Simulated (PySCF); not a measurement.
arsenic trifluoride (AsF3), SMILES F[As](F)F. Atoms are numbered in the order given.

```xyz
4

F      1.2816    -0.7399    -0.4878
As     0.0000     0.0000     0.3991
F      0.0000     1.4798    -0.4878
F     -1.2816    -0.7399    -0.4878
```

Geometry: ωB97X-D3(BJ)/def2-SVP.

Level of theory: PBE/def2-TZVPD run with PySCF.

Mulliken values depend strongly on the basis, most of all with diffuse functions as here. ESP charges are fitted to the potential on shells at 1.4 to 2.0 van der Waals radii. Atomic charges (e):

```csv
atom,IAO,ESP fit,meta-Löwdin,Mulliken
F1,-0.47,-0.18,-0.45,-0.32
As2,1.41,0.55,1.36,0.96
F3,-0.47,-0.18,-0.45,-0.32
F4,-0.47,-0.18,-0.45,-0.32
```
